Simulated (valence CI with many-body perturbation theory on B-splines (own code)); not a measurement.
**Fl65+: E2, M1 decay**

Level of theory: valence CI with perturbative core correlation (CI+MBPT): three valence electrons over a frozen Dirac-Fock core [Kr] 4d10, a basis of 7 s, 7 p, 7 d, 7 f, 4 g, 2 h functions for each j, with the one-electron correlation potential Σ1 (screened to all orders), the two-electron term Σ2, the three-electron term Σ3, Breit, model QED; selected single and double excitations, second order for the rest, scaled by the run's own slope (own B-spline code, finite nucleus).

The last digits are not significant, and no measured levels were compared; by estimate large intervals hold to a few tenths of a per cent, small ones and those within an open d or f shell to about a per cent. The list stops below the first excitations out of the core. Only levels of the ground parity were solved; by the run's estimate the other parity begins above the list, which can be wrong where configurations are misplaced. The start configuration was taken from a lighter ion of the sequence.

Lines 51 to 100 of 120 in falling wavelength, among levels below 340.65 eV, chosen from the decays that carry over 1 % of a level's rate. Wavelengths and rates use the calculated energies. Electric multipoles are in the length gauge, E1 and E2 with the static RPA response of the core. S is in atomic units (e²a₀⁴ for E2 and M2, e²a₀⁶ for E3), for M1 in squared Bohr magnetons. Weak lines are less certain than strong ones. Lines between different terms over intervals too small for the method are left out, as are lines whose strength nearly cancels. The highest levels of a list are the least certain.

Levels are named by their leading jj configuration (3d3/2^4 stands for four electrons in 3d with j = 3/2), which in mixed levels can hold well under half, so a name can repeat and another be missing. Letters in brackets count levels of one name in rising energy.

```
λ vac (Å)                       Upper                       Lower  Type   A (s⁻¹)  S (a.u.)
    255.9   (4f5/2 4f7/2^2) J=7/2 [a]   (4f5/2^2 4f7/2) J=7/2 [a]    M1  3.98e+05  1.98e+00
    255.6      (4f5/2 4f7/2^2) J=15/2      (4f5/2^2 4f7/2) J=13/2    M1  5.52e+05  5.46e+00
    254.8  (4f5/2 4f7/2^2) J=11/2 [a]      (4f5/2^2 4f7/2) J=13/2    M1  7.09e+04  5.22e-01
    253.7   (4f5/2 4f7/2^2) J=7/2 [a]   (4f5/2^2 4f7/2) J=5/2 [a]    M1  1.18e+06  5.69e+00
    249.6            (4f7/2^3) J=11/2   (4f5/2 4f7/2^2) J=9/2 [b]    M1  8.04e+05  5.57e+00
    249.5   (4f5/2 4f7/2^2) J=7/2 [b]   (4f5/2^2 4f7/2) J=9/2 [b]    M1  1.83e+04  8.43e-02
    248.1   (4f5/2 4f7/2^2) J=3/2 [a]   (4f5/2^2 4f7/2) J=3/2 [a]    M1  1.42e+06  3.21e+00
    246.0   (4f5/2 4f7/2^2) J=3/2 [a]   (4f5/2^2 4f7/2) J=5/2 [a]    M1  2.02e+05  4.45e-01
    245.3             (4f7/2^3) J=3/2   (4f5/2 4f7/2^2) J=5/2 [a]    M1  7.88e+05  1.72e+00
    244.8  (4f5/2 4f7/2^2) J=13/2 [a]  (4f5/2^2 4f7/2) J=11/2 [a]    M1  2.08e+06  1.59e+01
    243.9             (4f7/2^3) J=9/2   (4f5/2 4f7/2^2) J=7/2 [a]    M1  9.82e+05  5.28e+00
    243.1   (4f5/2 4f7/2^2) J=3/2 [b]   (4f5/2^2 4f7/2) J=3/2 [b]    M1  4.38e+05  9.33e-01
    242.7   (4f5/2 4f7/2^2) J=3/2 [b]       (4f5/2^2 4f7/2) J=1/2    M1  9.21e+05  1.95e+00
    242.3   (4f5/2 4f7/2^2) J=3/2 [b]   (4f5/2^2 4f7/2) J=5/2 [b]    M1  2.72e+05  5.73e-01
    242.1   (4f5/2 4f7/2^2) J=9/2 [a]   (4f5/2^2 4f7/2) J=9/2 [a]    M1  1.25e+06  6.59e+00
    241.8             (4f7/2^3) J=9/2  (4f5/2 4f7/2^2) J=11/2 [a]    M1  2.71e+05  1.42e+00
    238.4   (4f5/2^2 4f7/2) J=9/2 [a]             (4f5/2^3) J=9/2    M1  8.53e+05  4.28e+00
    236.5  (4f5/2 4f7/2^2) J=13/2 [b]      (4f5/2^2 4f7/2) J=15/2    M1  8.29e+04  5.69e-01
    235.2   (4f5/2 4f7/2^2) J=5/2 [b]   (4f5/2^2 4f7/2) J=3/2 [b]    M1  4.17e+05  1.21e+00
    235.1  (4f5/2 4f7/2^2) J=11/2 [a]   (4f5/2^2 4f7/2) J=9/2 [a]    M1  6.89e+05  3.98e+00
    234.8             (4f7/2^3) J=9/2   (4f5/2 4f7/2^2) J=9/2 [a]    M1  9.52e+05  4.57e+00
    234.4   (4f5/2 4f7/2^2) J=5/2 [b]   (4f5/2^2 4f7/2) J=5/2 [b]    M1  9.15e+05  2.62e+00
    233.2   (4f5/2 4f7/2^2) J=9/2 [b]   (4f5/2^2 4f7/2) J=7/2 [a]    M1  1.47e+05  6.90e-01
    233.1   (4f5/2 4f7/2^2) J=5/2 [a]   (4f5/2^2 4f7/2) J=3/2 [a]    M1  3.67e+05  1.04e+00
    233.1   (4f5/2 4f7/2^2) J=7/2 [a]   (4f5/2^2 4f7/2) J=9/2 [a]    M1  3.41e+04  1.28e-01
    233.0   (4f5/2 4f7/2^2) J=5/2 [a]   (4f5/2^2 4f7/2) J=7/2 [a]    M1  3.04e+05  8.56e-01
    232.3            (4f7/2^3) J=15/2  (4f5/2 4f7/2^2) J=13/2 [a]    M1  1.61e+06  1.20e+01
    231.6      (4f5/2 4f7/2^2) J=17/2      (4f5/2^2 4f7/2) J=15/2    M1  5.56e+05  4.61e+00
    231.2   (4f5/2 4f7/2^2) J=5/2 [a]   (4f5/2^2 4f7/2) J=5/2 [a]    M1  1.30e+05  3.58e-01
    230.6             (4f7/2^3) J=3/2   (4f5/2 4f7/2^2) J=3/2 [a]    M1  1.27e+06  2.31e+00
    229.8   (4f5/2^2 4f7/2) J=5/2 [b]             (4f5/2^3) J=3/2    M1  3.63e+05  9.81e-01
    229.6   (4f5/2 4f7/2^2) J=9/2 [c]   (4f5/2^2 4f7/2) J=9/2 [b]    M1  2.53e+05  1.14e+00
    229.5       (4f5/2^2 4f7/2) J=1/2             (4f5/2^3) J=3/2    M1  6.52e+05  5.85e-01
    229.1   (4f5/2^2 4f7/2) J=3/2 [b]             (4f5/2^3) J=3/2    M1  9.08e+03  1.62e-02
    228.2   (4f5/2 4f7/2^2) J=5/2 [c]   (4f5/2^2 4f7/2) J=7/2 [c]    M1  7.45e+05  1.97e+00
    226.6   (4f5/2 4f7/2^2) J=7/2 [b]   (4f5/2^2 4f7/2) J=5/2 [b]    M1  9.20e+05  3.18e+00
    226.1            (4f7/2^3) J=11/2  (4f5/2 4f7/2^2) J=11/2 [a]    M1  3.82e+05  1.96e+00
    223.6   (4f5/2 4f7/2^2) J=5/2 [b]   (4f5/2^2 4f7/2) J=7/2 [b]    M1  3.74e+05  9.29e-01
    222.0       (4f5/2 4f7/2^2) J=1/2   (4f5/2^2 4f7/2) J=3/2 [a]    M1  6.87e+04  5.58e-02
    221.0      (4f5/2^2 4f7/2) J=13/2             (4f5/2^3) J=9/2    E2  1.03e+02  6.76e-04
    220.0            (4f7/2^3) J=11/2   (4f5/2 4f7/2^2) J=9/2 [a]    M1  4.38e+05  2.07e+00
    219.9   (4f5/2 4f7/2^2) J=9/2 [a]  (4f5/2^2 4f7/2) J=11/2 [a]    M1  1.85e+05  7.30e-01
    218.8  (4f5/2 4f7/2^2) J=11/2 [b]      (4f5/2^2 4f7/2) J=13/2    M1  8.89e+04  4.14e-01
    218.5   (4f5/2^2 4f7/2) J=7/2 [a]             (4f5/2^3) J=9/2    M1  2.09e+05  6.47e-01
    217.4  (4f5/2 4f7/2^2) J=13/2 [b]      (4f5/2^2 4f7/2) J=13/2    M1  2.56e+05  1.36e+00
    216.5   (4f5/2 4f7/2^2) J=7/2 [b]   (4f5/2^2 4f7/2) J=7/2 [b]    M1  1.27e+05  3.81e-01
    214.1  (4f5/2 4f7/2^2) J=11/2 [a]  (4f5/2^2 4f7/2) J=11/2 [a]    M1  2.39e+05  1.04e+00
    213.2   (4f5/2 4f7/2^2) J=7/2 [c]   (4f5/2^2 4f7/2) J=9/2 [b]    M1  4.88e+05  1.40e+00
    211.4   (4f5/2 4f7/2^2) J=9/2 [c]  (4f5/2^2 4f7/2) J=11/2 [b]    M1  3.14e+05  1.10e+00
    208.9   (4f5/2 4f7/2^2) J=3/2 [b]   (4f5/2^2 4f7/2) J=5/2 [a]    M1  2.99e+05  4.05e-01
```

Time and hardware: the calculation behind this took 36 s on one thread of Intel Xeon at 2.3 GHz. The host was shared, so the time is rough.
